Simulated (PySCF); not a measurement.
## Pu⁷⁶⁺ (plutonium, charge +76): UHF calculation

Configuration: [Ar], closed-shell 1S. All numbers are calculated (PySCF 2.14, the spin-free X2C one-electron Hamiltonian (Gaussian nucleus), in an even-tempered Gaussian basis (16 s from 27 bohr⁻², ratio 2.5; 13 p from 35 bohr⁻², ratio 2.5; 4 d from 140 bohr⁻², ratio 2.7; 4 f from 210 bohr⁻², ratio 2.7)).

- Total energy: -22408.481034 hartree
- One-electron energy: -24224.3626 hartree
- Hartree (Coulomb) energy: 2070.3494 hartree
- Exchange energy: -254.4678 hartree
- ⟨S²⟩: 0.0000
- ⟨L²⟩: 0.000
- Sum of ⟨r⟩: 1.525 bohr
- Sum of ⟨r²⟩: 0.1990 bohr²

```
shell  electrons  mean orbital energy (hartree)  rms radius, mean of both spins (bohr)
   1s          2                    -4750.62283                                 0.0148
   2s          2                    -1095.00238                                 0.0593
   2p          6                     -951.77518                                 0.0560
   3s          2                     -430.27189                                  0.145
   3p          6                     -388.35903                                  0.148
```

Spin-orbit coupling, which splits the p, d and f shells strongly at this Z, is absent.

Densities and radii are taken from the X2C orbitals without a picture-change correction, which distorts them close to the nucleus.

Spin-orbit constants ζ (cm⁻¹) from the X2C one-electron operator on these orbitals: bare nucleus, nucleus screened by l(l+1)(2l+1)/3 electrons, and screened by the Breit-Pauli mean field of the electrons.

```tsv
shell	bare	screened nucleus	mean field
2p	20470000	20030000	19920000
3p	5458000	5342000	5320000
```
